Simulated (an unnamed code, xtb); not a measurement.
**Relative energy of two isomers of C2H11NSi2**

Structure X: `C[SiH2]N(C)[SiH3]`, a singlet. Structure Y: `C[SiH2]N[SiH2]C`, a singlet. Both are isolated molecules in the gas phase, relaxed with B3LYP/def2-SVP; each stands in its lowest conformer found.

Question: Estimate E(Y) − E(X) at the level CCSD(T)/def2-SVP + ΔMP2/def2-TZVPP.

Answer: Calculated at CCSD(T)/def2-SVP + ΔMP2/def2-TZVPP: E(Y) − E(X) = −0.852 eV, so structure Y lies lower.

Level by level:

| level | geometry | E(Y) − E(X) (eV) | departure from the last row (eV) | job, with rough time for the two |
| --- | --- | --- | --- | --- |
| B3LYP/def2-SVP | B3LYP/def2-SVP | −0.781 | +0.071 | optimisation, 5.7 min |
| HF/def2-SVP | B3LYP/def2-SVP | −0.792 | +0.060 | part of the CCSD(T) run |
| MP2/def2-SVP | B3LYP/def2-SVP | −0.743 | +0.109 | part of the CCSD(T) run |
| CCSD(T)/def2-SVP | B3LYP/def2-SVP | −0.690 | +0.162 | single point |
| CCSD(T)/def2-SVP + ΔMP2/def2-TZVPP | B3LYP/def2-SVP | −0.852 |  | single point, 2.3 min |

As drawn, Y has 1 C–Si, 1 N–H in place of 1 C–N, 1 Si–H.

None of the levels shown reverses the order. The largest departure from CCSD(T)/def2-SVP + ΔMP2/def2-TZVPP is that of CCSD(T)/def2-SVP, 0.162 eV. Levels run at GFN2-xTB geometries aren't shown. The last row adds to CCSD(T) the change of the MP2 difference between the two basis sets, here −0.162 eV, a large step that makes the value less sure.

With thermal terms from frequencies at re-optimised GFN2-xTB minima (ideal gas, soft modes damped towards free rotors, one conformer each, 298.15 K, 1 atm): on the last row, ΔE + ΔZPE = −0.819, ΔH = −0.803, ΔG = −0.845 eV.

The correlated steps freeze 13 core orbitals. Run with the unnamed code, xtb 6.7.1; the last row on 2 threads of Intel(R) Xeon(R) Processor @ 2.50GHz (Skylake/Cascade Lake) on a shared host.

Wall time of the runs with 16 atoms in the input: unnamed code (10 runs), 1.7 s to 4.1 min each. They ran on 2 threads of Intel Xeon at 2.5 GHz (Skylake/Cascade Lake). The machines were shared, so the times are rough. The unnamed code was a development build.
